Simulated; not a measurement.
The mean radii <r> (bohr) of the occupied orbitals of an atom or ion are listed with their occupations. All-electron calculation, scalar-relativistic Kohn-Sham, r2SCAN, spin-polarised, spherical densities, finite nucleus; meta-GGA in the generalised Kohn-Sham scheme; Fermi nuclear charge, rms radius of each element as measured or else 0.836 A^(1/3) + 0.57 fm. Program: a radial shooting solver on a logarithmic mesh with Libxc functionals.

orbital  occ.      <r>
1s up       1  0.01200
1s down     1  0.01200
2s up       1  0.05031
2s down     1  0.05031
2p up       3  0.04811
2p down     3  0.04811
3s up       1   0.1301
3s down     1   0.1300
3p up       3   0.1363
3p down     3   0.1363
3d up       5   0.1247
3d down     5   0.1247
4s up       1   0.2791
4s down     1   0.2793
4p up       3   0.3042
4p down     3   0.3042
4d up       5   0.3145
4d down     5   0.3144
4f up       7   0.3044
4f down     7   0.3043
5s up       1   0.5676
5s down     1   0.5653
5p up       3   0.6401
5p down     3   0.6373
5d up       5   0.7278
5d down     5   0.7241
6s up       1    1.133
6s down     1    1.136
5f up       7   0.8994
6p up       2    1.303

Name the element and its charge. Open shells, if any, are filled with parallel spins first.

Answer. Z = 100, fermium, charge +11: Fm11+ in [Hg] 5f7 6p2. The 1s radius gives Z: for a bare nucleus <r> = (2 gamma + 1)/(2Z) with gamma = sqrt(1 - (Z/c)^2), 0.01184 bohr for Z = 100, and screening makes it slightly larger (0.01200 here). The occupations add up to 89, and the charge is Z minus that.

Run time: the run behind this needed 0.3 s on one thread (processor not recorded).
